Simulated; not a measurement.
A set of 12 reactions (ligand exchange), with CCSD(T)/CBS values in kJ/mol:

```tsv
reaction	ΔE
`[F][GeH2][I]` + HI → `[I][GeH2][I]` + H–F	-34.3
`CO[SiH](Cl)Cl` + CH₃NH₂ → `CN[SiH](Cl)OC` + HCl	34.1
`[SiH3]C[SiH2]Cl` + HI → `[SiH3]C[SiH2]I` + HCl	6.6
`BNCC=C` + `[F][Al]([F])[SH]` → `B[S][Al]([F])[F]` + `C=CCN`	66.1
`[BH2][AlH][BH]O` + CH₃OH → `[BH2][AlH][O]C` + `BO`	-173.2
`F[BH][GaH][F]` + `C[SeH]` → `C[Se][GaH][F]` + `BF`	-135.6
`CO[Si](C)(N)O` + HCl → `CO[Si](C)(O)Cl` + NH₃	-50.7
`[F][Al]([F])[S][AlH2]` + `N=C[SiH3]` → `[AlH2]/[N]=C\[SiH3]` + `[F][Al]([F])[SH]`	67.7
`NC[SiH](Cl)Cl` + `C=C[SiH2]S` → `C=C[SiH2]S[SiH](Cl)Cl` + CH₃NH₂	-71.7
`CB(F)[SiH2][AlH2]` + `O=C[TeH]` → `O=C[Te][SiH2][AlH2]` + `CBF`	-108.1
`NC(F)[SiH2]O` + `N#CN` → `N#CN[SiH2]O` + `NCF`	-98.2
`[CH3][Al]([F])[CH2]O` + HCl → `O[CH2][Al]([F])[Cl]` + CH₄	-170.1
```

Isolated molecules relaxed with PBE0-D4/def2-TZVP; ΔE leaves out vibrations. CCSD(T)/CBS is the MP2 limit (def2-TZVPP, def2-QZVPP) plus CCSD(T) − MP2 in def2-TZVPP, frozen cores. This one scheme is used for every species. DFT in def2-TZVPP. B3LYP here is the variant with VWN-RPA as its local correlation; programs differ in this. def2 core potentials past Kr. For Ga, Ge, I, Se, Te outer-core shells are correlated without core-valence functions, which leaves a few kJ/mol of doubt a bond. Scalar relativity is left out up to krypton. Each species was taken in one conformer, which may not be the lowest. Close contacts that the SMILES don't draw, and that count in the energies: H···Al 1.92 Å in `B[S][Al]([F])[F]`; Al···F 1.99 Å in `[F][Al]([F])[S][AlH2]`; Al···Te 2.86 Å in `O=C[Te][SiH2][AlH2]`.

Question: Give the mean, mean absolute and largest difference (level minus CCSD(T)/CBS, kJ/mol) for: PBE-D4, PBE0-D4, B3LYP-D4, ωB97X-V, B2PLYP, r2SCAN, PBE0, HF/def2-TZVPP, MP2/def2-TZVPP, SCS-MP2/def2-TZVPP, CCSD/def2-TZVPP, CCSD(T)/def2-TZVPP, MP2/CBS(def2), CCSD/CBS(def2). (Best estimate.)

Answer: Computed: 
| level | mean | mean absolute | largest |
| --- | --- | --- | --- |
| PBE-D4 | 4.5 | 7.1 | 20.7 |
| PBE0-D4 | 2.6 | 3.7 | 14.5 |
| B3LYP-D4 | 2.2 | 6.5 | -19.9 |
| ωB97X-V | 4.9 | 5.4 | 17.0 |
| B2PLYP | 2.5 | 6.6 | 14.9 |
| r2SCAN | 2.5 | 5.1 | 14.2 |
| PBE0 | 4.8 | 5.7 | 15.6 |
| HF/def2-TZVPP | 3.5 | 13.3 | 29.3 |
| MP2/def2-TZVPP | -3.7 | 4.0 | -12.4 |
| SCS-MP2/def2-TZVPP | -0.6 | 4.5 | -12.1 |
| CCSD/def2-TZVPP | 3.6 | 5.9 | 15.3 |
| CCSD(T)/def2-TZVPP | 2.6 | 4.0 | 11.0 |
| MP2/CBS(def2) | -6.2 | 6.9 | -17.1 |
| CCSD/CBS(def2) | 1.0 | 2.1 | 5.9 |

The largest T1 diagnostic in the set is 0.016, for `O=C[TeH]` (customary mark 0.02).

CCSD(T)/CBS is a level of theory with its own doubt, and the functionals carry their triple-zeta basis error, so these figures describe this set and don't rank the functionals.

Wall-clock times of runs on species here (2 to 15 atoms): PBE-D4/def2-TZVPP single point (42 runs), 0.2 to 9.6 s each on 2 to 4 threads, plus one NVIDIA H100 GPU for 4 of the runs; B3LYP-D4/def2-TZVPP single point (42 runs), 0.25 to 19 s each on 2 to 4 threads, plus one NVIDIA H100 GPU for 4 of the runs; wB97X-V/def2-TZVPP single point (42 runs), 0.4 to 25 s each on 2 to 4 threads, plus one NVIDIA H100 GPU for 4 of the runs; MP2/def2-QZVPP single point (31 runs), 3.9 to 55 s each on 2 to 4 threads, plus one NVIDIA H100 GPU for 4 of the runs; PBE0-D4/def2-TZVP relaxation (42 runs), 0.65 s to 2.2 min each on 2 to 4 threads, plus one NVIDIA H100 GPU for 4 of the runs; PBE0-D4/def2-TZVP vibrational analysis (33 runs), 1.2 s to 3.6 min each on 2 to 4 threads. They ran on various AMD EPYC, Arm Neoverse and Intel Xeon processors (where recorded). Some hosts and some GPUs were shared, and the program was a development build.
